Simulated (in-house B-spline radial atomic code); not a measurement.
Ionisation energies with and without relativity, with size and susceptibility from the Dirac run. Dirac energy differences include first-order Breit, QED and recoil terms. NIST's values go from ground level to ground level; the uncertainty of those that are theory runs from under 0.1 % in few-electron ions to several per cent in heavy many-electron ones. Computed with a radial B-spline atomic code at the basis-set limit: non-relativistic Hartree-Fock and Dirac-Hartree-Fock, averages of the configuration (point nuclei without relativity, finite nuclei with it).

For ions that NIST doesn't list, the configuration is carried over from the isoelectronic series.

| ion | configuration | configuration after | ionisation non-relativistic (eV) | ionisation Dirac Breit and QED (eV) | tabulated value (eV) | tabulated kind | radius at density 0.001 (bohr) | diamagnetic susceptibility (10⁻⁶ cm³/mol) |
| --- | --- | --- | --- | --- | --- | --- | --- | --- |
| Si+ | [Ne] 3s2 3p1 | [Ne] 3s2 | 15.707 | 15.695 | 16.34585 | measured | 3.955 | -15.898 |
| Ti+ | [Ar] 3d2 4s1 | [Ar] 3d2 | 12.638 | 12.715 | 13.5755 | measured | 4.219 | -23.372 |
| Rh+ | [Kr] 4d8 | [Kr] 4d7 | ? | ? | ? | semi-empirical | ? | ? |
| Cs+ | [Kr] 4d10 5s2 5p6 | [Kr] 4d10 5s2 5p5 | ? | ? | ? | measured | ? | ? |
| Yb+ | [Xe] 4f14 6s1 | [Xe] 4f14 | 10.518 | 11.269 | 12.17919 | measured | 4.396 | -40.838 |
| Pt+ | [Xe] 4f14 5d9 | [Xe] 4f14 5d8 | 18.831 | 17.939 | 18.56 | measured | 3.791 | -38.107 |
| Hs+ | [Rn] 5f14 6d5 7s2 | [Rn] 5f14 6d5 7s1 | 12.922 | 17.543 | 18.2 | semi-empirical | 4.344 | -57.212 |
| Og+ | [Rn] 5f14 6d10 7s2 7p5 | [Rn] 5f14 6d10 7s2 7p4 | 17.750 | 19.439 | - | - | 4.524 | -67.097 |

(1) Fill in the row of Rh+.

(2) Fill in the row of Cs+.

## Answers

(1) ionisation non-relativistic (eV): 17.752; ionisation Dirac Breit and QED (eV): 17.407; tabulated value (eV): 18.08; radius at density 0.001 (bohr): 3.673; diamagnetic susceptibility (10⁻⁶ cm³/mol): -28.589.

(2) ionisation non-relativistic (eV): 22.697; ionisation Dirac Breit and QED (eV): 22.785; tabulated value (eV): 23.15745; radius at density 0.001 (bohr): 4.042; diamagnetic susceptibility (10⁻⁶ cm³/mol): -40.568.

Run times: 32 timed runs behind this took 0.04 to 2.5 s of wall time each (median 0.48 s), on one thread (processor not recorded).
